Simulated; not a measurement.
Isolated molecules relaxed with PBE0-D4/def2-TZVP; ΔE leaves out vibrations. CCSD(T)/CBS is the MP2 limit (def2-TZVPP, def2-QZVPP) plus CCSD(T) − MP2 in def2-TZVPP, frozen cores. Functionals use def2-TZVPP. B3LYP here is the variant with VWN-RPA as its local correlation; programs differ in this. Elements past krypton have def2 core potentials. For W outer-core shells are correlated without core-valence functions, which leaves a few kJ/mol of doubt a bond. One conformer a species, not always the lowest.

`[CH3][W](=[O])([OH])=[S]` + `NC(S)C=O` → `[CH3][W]([NH2])(=[O])=[S]` + `O=CC(O)S`  (formal exchange of groups at a W–O bond)

```
             level  ΔE (kcal/mol)
         r2SCAN-D4            3.4
           PBE0-D4            3.5
           ωB97X-V            5.1
           ωB97M-V            4.6
             B3LYP            4.0
   CCSD/def2-TZVPP            4.7
CCSD(T)/def2-TZVPP            4.1
     MP2/CBS(def2)            4.5
```

(1) What does CCSD(T)/CBS give? (Best estimate.)

Largest T1 diagnostic among the species: 0.023, so the coupled-cluster value is less sure than usual.

Answers

(1) Computed: +4.3 kcal/mol. The listed levels differ from it by -0.9, -0.8, 0.8, 0.3, -0.3, 0.4, -0.2, 0.2 kcal/mol.

From PBE to PBE0 (25 % exact exchange), in def2-TZVPP and without D4, ΔE moves by +0.9 kcal/mol. In def2-TZVPP, CCSD(T) changes the Hartree–Fock value by −2.3 kcal/mol (the triples alone add −0.5 kcal/mol) and MP2 changes it by −2.0 kcal/mol.

CCSD(T)/CBS has its own doubt, a few kJ/mol and more with outer-core shells, so smaller differences from it don't rank the levels.

Wall times of runs on species here (9 to 10 atoms): PBE0-D4/def2-TZVPP single point (4 runs), 2.1 to 4 s each; B97M-V/def2-TZVPP single point (3 runs), 9.5 to 11 s each; MP2/def2-QZVPP single point (4 runs), 16 to 28 s each; CCSD(T)/def2-TZVPP single point (4 runs), 80 s to 5.1 min each. They ran on 2 to 4 threads of various AMD EPYC, Arm Neoverse and Intel Xeon processors. The hosts were shared with other jobs. The program was a development build.
